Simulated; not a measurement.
All-electron atom: the curium ion Cm32+ in [Kr] 4d10 4f14 5s2 5p2.

Calculated with a radial shooting solver on a logarithmic mesh with Libxc functionals: non-relativistic Kohn-Sham, TPSS, spin-polarised, spherical densities, point nucleus; open shells are filled with parallel spins first (spin-orbit coupling, left out, can overturn this in heavy ions); meta-GGA in the generalised Kohn-Sham scheme; relativity is left out, which matters for an element this heavy.

Energy parts (hartree):
total: -27940.5614
kinetic: 27936.5731
electron-nucleus: -63981.6833
Hartree: 8533.0492
exchange-correlation: -428.5004

Orbitals (lengths in bohr, moments of r in powers of bohr):
orbital,occ.,eigenvalue (hartree),<r^2>
1s up,1,-4070.382,0.0003310
1s down,1,-4070.357,0.0003310
2s up,1,-740.6994,0.005064
2s down,1,-740.6899,0.005064
2p up,3,-718.6998,0.003715
2p down,3,-718.6802,0.003715
3s up,1,-214.4155,0.03022
3s down,1,-214.4027,0.03022
3p up,3,-203.5987,0.02751
3p down,3,-203.5807,0.02751
3d up,5,-183.5031,0.02071
3d down,5,-183.4847,0.02071
4s up,1,-79.34327,0.1311
4s down,1,-79.31443,0.1310
4p up,3,-74.24251,0.1306
4p down,3,-74.20982,0.1304
4d up,5,-64.75913,0.1269
4d down,5,-64.72330,0.1267
4f up,7,-51.63554,0.1129
4f down,7,-51.59929,0.1126
5s up,1,-39.60086,0.4497
5s down,1,-39.33607,0.4495
5p up,2,-37.33797,0.4665
5p down,0,-37.07759,0.4667
5d up,0,-33.24221,0.5001
5d down,0,-32.99532,0.5010
6s up,0,-23.93058,1.170
6s down,0,-23.84258,1.172

The highest occupied level is 5p up at -1016.0 eV. The spin density at the nucleus is -2.425 e/bohr^3 (1s -0.878, 2s 0.460, 3s 0.831, 4s 0.169, 5s -3.006). The density falls to 0.001 e/bohr^3 at r = 1.40 bohr. Virial ratio -V/T = 2.00014. For comparison, the ionisation energy in NIST's Atomic Spectra Database is 1140 eV (theoretical). In exact Kohn-Sham theory the highest level is minus the ionisation energy, but local and semilocal functionals leave it too shallow, through self-interaction and a potential that decays too fast; potentials with the right tail come closer. The electron density at the nucleus is 6.4e+05 e/bohr^3. Spin moment in Bohr magnetons: 2. Summed over all electrons, <r^2> = 6.189 bohr^2, which gives a Langevin (diamagnetic) susceptibility term of -4.9 x 10^-6 cm^3/mol.

Time and hardware: the run behind this took 0.2 s of wall time on one thread (processor not recorded).
